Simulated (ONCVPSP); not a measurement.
**An odd input for ONCVPSP 4.0.1 (Lr (Z = 103))**

Command:

```bash
oncvpsp.x < Lr.dat > Lr.out
```

Input:

```
# ATOM AND REFERENCE CONFIGURATION
# atsym  z   nc   nv     iexc    psfile
  Lr 103.00   13    6        4      upf
#
#   n    l    f
    1    0    2.00
    2    0    2.00
    2    1    6.00
    3    0    2.00
    3    1    6.00
    3    2   10.00
    4    0    2.00
    4    1    6.00
    4    2   10.00
    4    3   14.00
    5    0    2.00
    5    1    6.00
    5    2   10.00
    5    3   13.50
    6    0    2.00
    6    1    6.00
    6    2    0.50
    7    0    2.00
    7    1    1.00
#
# PSEUDOPOTENTIAL AND OPTIMIZATION
# lmax
    3
#
#   l,   rc,      ep,       ncon, nbas, qcut
    0    2.20    0.00    4    7    5.40
    1    2.70    0.00    3    6    4.40
    2    2.75    0.00    4    8    4.70
    3    1.00    0.00    4    8   12.80
#
# LOCAL POTENTIAL
# lloc, lpopt,  rc(5),   dvloc0
    4    4    0.90    0.00
#
# VANDERBILT-KLEINMAN-BYLANDER PROJECTORs
# l, nproj, debl
    0    3    0.90
    1    2    0.30
    2    1    0.50
    3    2    1.20
#
# MODEL CORE CHARGE
# icmod, fcfact, rcfact
    0    0.00    0.00
#
# LOG DERIVATIVE ANALYSIS
# epsh1, epsh2, depsh
   -4.00    5.00    0.02
#
# OUTPUT GRID
# rlmax, drl
    6.00    0.00
#
# TEST CONFIGURATIONS
# ncnf
    4
# nvcnf
#   n    l    f
    6
    5    3   14.00
    6    0    2.00
    6    1    6.00
    6    2    0.00
    7    0    2.00
    7    1    1.00
#
    6
    5    3   14.00
    6    0    2.00
    6    1    6.00
    6    2    0.00
    7    0    2.00
    7    1    0.00
#
    6
    5    3   14.00
    6    0    2.00
    6    1    6.00
    6    2    0.00
    7    0    1.00
    7    1    0.00
#
    6
    5    3   14.00
    6    0    2.00
    6    1    6.00
    6    2    0.00
    7    0    0.00
    7    1    3.00
#
```

This is an input that runs to its end, with one change: drl set to zero. The unchanged file is no sound one. Note: ghosts flagged at negative energy: s at -72.5 eV; GHOST(+) flagged for p at 0.36 eV, d at 7.7 eV. A true bound ghost makes a file unfit for plane-wave use.

Q: How does the run end?

A: The program refuses the input: "test_data: must have drl > 0.0".

```
ONCVPSP  (Optimized Norm-Conservinng Vanderbilt PSeudopotential)
scalar-relativistic version 4.0.1

test_data: must have drl > 0.0
ERROR: test_data found   1 ERROR; stopping
```
